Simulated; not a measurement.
The gradient vanishes at this geometry of GeH4 (point group Td).

```xyz
5

Ge     0.0000     0.0000     0.0000
H      1.2606     0.0000    -0.8911
H      0.0000     1.2606     0.8911
H     -1.2606     0.0000    -0.8911
H      0.0000    -1.2606     0.8911
```
Charge 0, spin multiplicity 1.

### Question
A frequency calculation with PBE/def2-TZVP, restricted as run follows. What does it show?

### Answer
Minimum. Vibrational wavenumbers (cm⁻¹): 787, 787, 787, 893, 893, 2096, 2112, 2112, 2112.
